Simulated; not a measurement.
Q: All-electron atom: the protactinium ion Pa+ in [Rn] 5f3 7s1 (not the ground configuration). All-electron calculation, Dirac Kohn-Sham, PBEsol, spin-unpolarised, spherical densities, point nucleus; open shells are shared between the two j in proportion to 2j + 1. Program: a radial shooting solver on a logarithmic mesh with Libxc functionals.

Spin-orbit splittings of the eigenvalues, e(l+1/2) - e(l-1/2), with zeta = 2 splitting/(2l+1) and mean radii in bohr:

shell  occ.  splitting (eV)  zeta (eV)  <r> j=l-1/2  <r> j=l+1/2
2p        6            3626       2417      0.04661      0.05670
3p        6           832.9      555.3       0.1406       0.1588
3d       10               ?          ?       0.1370       0.1424
4p        6           216.0      144.0       0.3243       0.3606
4d       10           39.82      15.93       0.3580       0.3689
4f       14           10.26      2.933       0.3597       0.3652
5p        6           50.30      33.53       0.7119       0.7918
5d       10           7.377      2.951       0.8939       0.9230
5f        3          0.6273     0.1792        1.692        1.773
6p        6           7.846      5.231        1.719        1.965

Estimate the 3d splitting.

A: 169.9 eV (zeta = 67.97 eV).

Cost: the run behind this needed 0.23 s of wall time on one thread (processor not recorded).
